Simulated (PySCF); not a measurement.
C₂H₅ClInNO₂ (SMILES CC#N.[OH][In]([OH])[Cl]), singlet, at a GFN2-xTB geometry (such geometries of metal compounds can be far from the true shape) (all electrons, no relativity), with bond 6-5 at 1.4 times its length.

Input for PySCF:
```python
from pyscf import gto, scf, mcscf
import numpy

mol = gto.M(
    atom='''
In    0.38409810    0.47865566    0.20092968
Cl    1.69706126   -0.23350214   -1.52473115
O     0.20867676   -0.49271085    1.88819919
H     0.12057226    0.16474175    2.57884625
O     0.01428175    2.38256031    0.41933150
H     0.25428225    3.06379164   -0.70625811
C    -2.80206062   -2.67576002    0.13076950
C    -2.13463265   -1.48855945   -0.28388106
N    -1.60633048   -0.53110816   -0.62663573
H    -3.84155931   -2.45406065    0.37069921
H    -2.29639578   -3.05874020    1.01795385
H    -2.75837087   -3.42080787   -0.66308854
''',
    basis='sto-3g',
    verbose=3,
)

mf = scf.RHF(mol)
mf.kernel()
mc = mcscf.CASSCF(mf, 5, 6)
mc.fix_spin_(ss=0.0)
mc = mc.newton()
mc.kernel()
occ = numpy.linalg.eigvalsh(mc.fcisolver.make_rdm1(mc.ci, mc.ncas, mc.nelecas))[::-1]
ss = mc.fcisolver.spin_square(mc.ci, mc.ncas, mc.nelecas)[0]
print('natural occupations', occ.round(4), ' <S^2>', round(ss, 4))
```

Question: What does this run give for the SCF-reference HOMO-LUMO gap, SCF-reference Mulliken (on the basis functions themselves) charges in atom order, SCF-reference HOMO energy, natural occupations of the active orbitals, number of basis functions?

Answer: 
```
Property                                                                                                                                                                                         Result
--------------------------------------------------------------------------------  ---------------------------------------------------------------------------------------------------------------------
SCF-reference HOMO-LUMO gap                                                                                                                                                                    13.94 eV
SCF-reference Mulliken (on the basis functions themselves) charges in atom order  In1 1.14, Cl2 -0.52, O3 -0.50, H4 0.13, O5 -0.37, H6 -0.01, C7 -0.20, C8 0.20, N9 -0.24, H10 0.12, H11 0.13, H12 0.13
SCF-reference HOMO energy                                                                                                                                                                      -7.70 eV
natural occupations of the active orbitals                                                                                                                                 1.99, 1.93, 1.93, 0.07, 0.07
number of basis functions                                                                                                                                                                            66
```

Question: Roughly what does it cost on one core?

Answer: around 12 core-seconds (rough).
